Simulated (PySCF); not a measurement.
C8H9N.
Atom-mapped SMILES: `[H]/[N:1]=[CH:2]\[C:3]1=[CH:4][CH:5]=[CH:6][CH2:7][CH:8]=[CH:9]1` (hydrogens: H10 on N1; H11 on C2; H12 on C4; H13 on C5; H14 on C6; H15, H16 on C7; H17 on C8; H18 on C9)

Structure used (PBE0-D3(BJ)/def2-SVP), in Å, numbered top down from 1:
```
atom  x, y, z in Å
N1     3.2424   -0.9089    0.3239
C2     2.4925    0.1030    0.1544
C3     1.0321    0.1287   -0.0719
C4     0.4219    1.3570   -0.1231
C5    -0.9575    1.6185   -0.4328
C6    -1.9865    0.7873   -0.1508
C7    -1.7949   -0.4468    0.6783
C8    -0.9412   -1.3850   -0.1211
C9     0.3550   -1.1177   -0.3775
H10    2.6894   -1.7734    0.2913
H11    2.9702    1.0981    0.1906
H12    1.0795    2.2294   -0.0302
H13   -1.1744    2.5649   -0.9395
H14   -2.9876    1.0285   -0.5222
H15   -1.2741   -0.1834    1.6172
H16   -2.7567   -0.9054    0.9418
H17   -1.3857   -2.3069   -0.5097
H18    0.9482   -1.8768   -0.9000
```

All values: CAM-B3LYP/def2-SVPD (PySCF, non-relativistic), on one gas-phase PBE0-D3(BJ)/def2-SVP geometry that isn't relaxed in the solvent. The solvent is an IEF-PCM continuum (Bondi radii, 1.10 Å for H, scaled by 1.2). The model holds no explicit solvent molecules, cavitation or dispersion.

Gas phase at CAM-B3LYP/def2-SVPD: HOMO -7.93 eV, LUMO -0.77 eV, dipole 3.60 D.

Q: What does the continuum do to the energy, the frontier levels and the dipole at CAM-B3LYP/def2-SVPD in benzene and dimethylsulfoxide?

A: 
```json
{"solvent": "benzene", "ε": "2.271", "E(solvent) − E(gas) (kcal/mol)": "-3.06", "polarisation term (kcal/mol)": "-3.33", "distortion of the solute (kcal/mol)": "0.27", "HOMO (eV)": "-7.85", "LUMO (eV)": "-0.71", "dipole (D)": "4.16"}
{"solvent": "dimethylsulfoxide", "ε": "46.83", "E(solvent) − E(gas) (kcal/mol)": "-7.08", "polarisation term (kcal/mol)": "-8.49", "distortion of the solute (kcal/mol)": "1.41", "HOMO (eV)": "-7.81", "LUMO (eV)": "-0.69", "dipole (D)": "4.86"}
```

Polarisation term: ½ Σ q·V over the induced surface charges. Distortion: the rise of the solute's own energy as its density leaves the gas-phase optimum. From benzene to dimethylsulfoxide the lowering changes by a factor 2.31, Onsager's factor (ε − 1)/(2ε + 1) by 2.11 and ε itself by 20.6.

Q: Which radius a makes the point-dipole formula ΔE = −[(ε − 1)/(2ε + 1)]·μ²/a³ give the value in dimethylsulfoxide, with the gas-phase dipole?

A: μ = 1.415 au and |ΔE| = 0.01128 Eh give a = 2.34 Å; the farthest nucleus lies 3.38 Å from the centroid of the nuclei, so such a sphere wouldn't even hold the nuclei. The formula assumes a rigid point dipole at the centre of a sphere.

Q: Give the dipole vector in the frame of the coordinates (D, pointing from negative to positive charge), gas and dimethylsulfoxide.

A: Gas (-3.52, 0.57, -0.46), solvent (-4.74, 0.89, -0.59). Its length changes by +35 % and its direction by 1°.

Q: How does the static polarisability (CAM-B3LYP/def2-SVPD, frozen core, with the continuum's full static response) change?

A: 
```
           medium  isotropic (au)  principal values (au)  ⟨r²⟩ of the electrons (bohr²)
              gas           104.2     66.1, 106.6, 140.0                         1215.5
          benzene           122.6     75.6, 125.6, 166.6                         1215.8
dimethylsulfoxide           151.3     94.5, 154.8, 204.4                         1216.1
```

The isotropic value in dimethylsulfoxide is 1.45 times the gas-phase one; no cavity-field correction is applied. ⟨r²⟩ is taken about the centre of nuclear charge.

Time and hardware: 3 timed runs behind this (TDDFT CAM-B3LYP/def2-SVPD; inputs of 18 atoms) took 38 to 47 s of wall time each, on one thread of AMD EPYC 9R14. The hosts were shared with other jobs.
